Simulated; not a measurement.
A set of 12 reactions (ligand exchange), with CCSD(T)/CBS values in kJ/mol:

```json
{"reaction": "`F[CH](F)[InH2]` + `[SiH3]N[SiH3]` → `[SiH3][N]([SiH3])[InH2]` + `FCF`", "ΔE": "-101.2"}
{"reaction": "`CC(C)CB(Cl)Cl` + `OCC(F)(F)F` → `FC(F)(F)COB(Cl)Cl` + `CC(C)C`", "ΔE": "-111.7"}
{"reaction": "`[OH][AlH][SiH2]P` + `N=C(O)O` → `OC(O)=NP` + `[OH][AlH][SiH3]`", "ΔE": "38.1"}
{"reaction": "`NC[SiH](N)N` + H₂S → `N[SiH](N)S` + CH₃NH₂", "ΔE": "-84.3"}
{"reaction": "`B[SiH2]CCl` + `CCO` → `B[SiH2]OCC` + `CCl`", "ΔE": "-93.6"}
{"reaction": "`FBCF` + NH₃ → `NBF` + `CF`", "ΔE": "-135.7"}
{"reaction": "`[GeH3][SiH2][GeH2][GeH3]` + H₂S → `[SH][GeH3]` + `[GeH3][SiH2][GeH3]`", "ΔE": "-1.7"}
{"reaction": "`B[CH]([GaH2])CO` + `[OH][GeH2][F]` → `B[O][GeH2][F]` + `OC[CH2][GaH2]`", "ΔE": "-75.0"}
{"reaction": "`N[CH](F)[AlH][OH]` + HI → `[OH][AlH][I]` + `NCF`", "ΔE": "-192.4"}
{"reaction": "`C=CN([SiH3])[SiH2]Cl` + `CCS` → `CCS[SiH2]Cl` + `C=CN[SiH3]`", "ΔE": "-7.7"}
{"reaction": "`Br[SiH2]C1=CN1` + `OCF` → `FCO[SiH2]Br` + `C1=CN1`", "ΔE": "-60.9"}
{"reaction": "`[SiH3][Ga]([Cl])[Cl]` + `C[SiH2]N` → `C[SiH2]N[SiH3]` + `[Cl][GaH][Cl]`", "ΔE": "-26.5"}
```

Calculated with an electronic-structure code (gas phase, PBE0-D4/def2-TZVP geometries, no zero-point term in ΔE). CBS: MP2 limit from def2 TZ/QZ plus the TZ coupled-cluster correction, frozen cores. This one scheme is used for every species. DFT in def2-TZVPP. B3LYP here is the variant with VWN-RPA as its local correlation; programs differ in this. def2 core potentials past Kr. For Br, Ga, Ge, I, In outer-core shells are correlated without core-valence functions, which leaves a few kJ/mol of doubt a bond. Scalar relativity is left out up to krypton. One conformer a species, not always the lowest. Close contacts that the SMILES don't draw, and that count in the energies: Cl···B 2.22 Å in `B[SiH2]CCl`; O···Ga 2.13 Å in `B[CH]([GaH2])CO`; Ga···O 2.21 Å in `OC[CH2][GaH2]`.

Task: Give the mean, mean absolute and largest difference (level minus CCSD(T)/CBS, kJ/mol) for: PBE-D4, r2SCAN-D4, B3LYP-D4, ωB97X-V, B2PLYP, r2SCAN, PBE0, HF/def2-TZVPP, SCS-MP2/def2-TZVPP, HF/def2-QZVPP, MP2/def2-QZVPP, SCS-MP2/def2-QZVPP, HF/CBS(def2), CCSD/CBS(def2). (Estimate.)

Result: Computed: 
```tsv
level	mean	mean absolute	largest
PBE-D4	7.8	10.1	23.9
r2SCAN-D4	1.2	4.7	14.5
B3LYP-D4	0.2	5.6	17.0
ωB97X-V	-0.2	4.5	16.7
B2PLYP	-2.5	5.4	13.0
r2SCAN	0.8	5.1	16.0
PBE0	3.0	7.0	20.8
HF/def2-TZVPP	-15.2	17.3	-53.7
SCS-MP2/def2-TZVPP	-3.8	4.4	-9.0
HF/def2-QZVPP	-15.8	17.8	-55.5
MP2/def2-QZVPP	-2.3	3.6	-8.5
SCS-MP2/def2-QZVPP	-4.3	4.5	-9.3
HF/CBS(def2)	-15.9	17.9	-55.7
CCSD/CBS(def2)	-1.7	2.2	-9.0
```

The largest T1 diagnostic in the set is 0.015, for `[SiH3][N]([SiH3])[InH2]` (customary mark 0.02).

CCSD(T)/CBS is a level of theory with its own doubt, and the functionals carry their triple-zeta basis error, so these figures describe this set and don't rank the functionals.

Wall times of runs on species here (2 to 16 atoms): PBE-D4/def2-TZVPP single point (47 runs), 0.2 to 16 s each on 2 to 4 threads, plus one NVIDIA H100 GPU for 5 of the runs; r2SCAN-D4/def2-TZVPP single point (47 runs), 0.45 to 11 s each on 2 to 4 threads, plus one NVIDIA H100 GPU for 5 of the runs; wB97X-V/def2-TZVPP single point (47 runs), 0.45 to 14 s each on 2 to 4 threads, plus one NVIDIA H100 GPU for 5 of the runs; MP2/def2-QZVPP single point (36 runs), 4.3 to 36 s each on 2 to 4 threads, plus one NVIDIA H100 GPU for 5 of the runs; CCSD(T)/def2-QZVPP single point (11 runs), 2.6 s to 2.8 min each on 2 threads, plus one NVIDIA H100 GPU for 4 of the runs; PBE0-D4/def2-TZVP vibrational analysis (42 runs), 2.9 s to 5.2 min each on 2 to 4 threads, plus one NVIDIA H100 GPU for 5 of the runs. They ran on various AMD EPYC, Arm Neoverse and Intel Xeon processors (where recorded). Some hosts and some GPUs were shared, and the program was a development build.
